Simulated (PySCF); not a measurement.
Symmetry of computed structures. The calculation used PySCF 2.14.0, PBE0-D3(BJ)/def2-SVP geometry optimisation, gas phase. The symmetry is that of the one conformer found, every atom within 0.08 Å of its image; none is proved a minimum here.

**Question.** What symmetry has `[F:1][C:2]1=[CH:3][CH:4]=[CH:5][SiH2:6]1`?

**Answer.** Cs; asymmetric top; symmetry number 1; 2 operations, which sort the 11 atoms into 10 sets; dipole 1.29 D, in the ab plane, which is the mirror; heavy atoms equivalent by symmetry: none.

**Question.** `[O:1]=[C:2]([OH:3])[CH2:4][C@H:5]([F:6])[Cl:7]` with O1–C2–O3–H 0°, O1–C2–C4–C5 29°, C2–C4–C5–F6 -167°: symmetry, top, dipole?

**Answer.** C1; asymmetric top; symmetry number 1; this conformer is chiral (no improper operation); dipole 2.45 D.

**Question.** What symmetry has `[BH2:1][NH:2][BH:3][C:4]#[C:5][C:6]#[CH:7]` with B1–N2–B3–C4 180°?

**Answer.** Cs; near-prolate asymmetric top; symmetry number 1; 2 operations, which sort the 12 atoms into 12 sets; dipole 1.97 D, in the ab plane, which is the mirror; A, B, C = 27133, 833.9, 809.1 MHz.

**Question.** `[F:1][B:2]([F:3])[CH:4]1[CH2:5][CH2:6]1` with F1–B2–C4–C5 145°: symmetry, top, dipole?

**Answer.** Cs; asymmetric top; symmetry number 1; 2 operations, which sort the 11 atoms into 8 sets; dipole 1.96 D, in the ab plane, which is the mirror; A, B, C = 6955, 2481, 2130 MHz; heavy atoms equivalent by symmetry: C5/C6.

Time and hardware: 4 timed runs behind this (PBE0-D3(BJ)/def2-SVP geometry optimisation; inputs of 11 to 12 atoms) needed 25 to 97 s of wall time each, on one thread of various Arm Neoverse and Intel Xeon processors. The hosts were shared, so the times are rough.
